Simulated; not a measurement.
Species: Pa4+. Configuration: [Rn] 5f1 (the NIST ground configuration). Method: Dirac Kohn-Sham, SOGGA, spin-unpolarised, spherical densities, finite nucleus; open shells are shared between the two j in proportion to 2j + 1; Fermi nuclear charge, rms radius 5.6995 fm; computed with a radial shooting solver on a logarithmic mesh with Libxc functionals.

Spin-orbit splittings of the eigenvalues, e(l+1/2) - e(l-1/2), with zeta = 2 splitting/(2l+1) and mean radii in bohr:

2p: occ. 6; splitting (eV) 3623; zeta (eV) 2415; <r> j=l-1/2 0.04661; <r> j=l+1/2 0.05670
3p: occ. 6; splitting (eV) 832.2; zeta (eV) 554.8; <r> j=l-1/2 0.1406; <r> j=l+1/2 0.1588
3d: occ. 10; splitting (eV) 169.9; zeta (eV) 67.97; <r> j=l-1/2 0.1370; <r> j=l+1/2 0.1424
4p: occ. 6; splitting (eV) 215.8; zeta (eV) 143.9; <r> j=l-1/2 0.3243; <r> j=l+1/2 0.3606
4d: occ. 10; splitting (eV) 39.83; zeta (eV) 15.93; <r> j=l-1/2 0.3579; <r> j=l+1/2 0.3689
4f: occ. 14; splitting (eV) 10.27; zeta (eV) 2.934; <r> j=l-1/2 0.3596; <r> j=l+1/2 0.3651
5p: occ. 6; splitting (eV) 50.44; zeta (eV) 33.63; <r> j=l-1/2 0.7109; <r> j=l+1/2 0.7897
5d: occ. 10; splitting (eV) 7.487; zeta (eV) 2.995; <r> j=l-1/2 0.8878; <r> j=l+1/2 0.9157
5f: occ. 1; splitting (eV) 0.8528; zeta (eV) 0.2437; <r> j=l-1/2 1.376; <r> j=l+1/2 1.402
6p: occ. 6; splitting (eV) 9.176; zeta (eV) 6.117; <r> j=l-1/2 1.632; <r> j=l+1/2 1.820

Cost: the calculation behind this took 0.24 s of wall time on one thread of Arm Neoverse N1. The host was shared with other jobs.
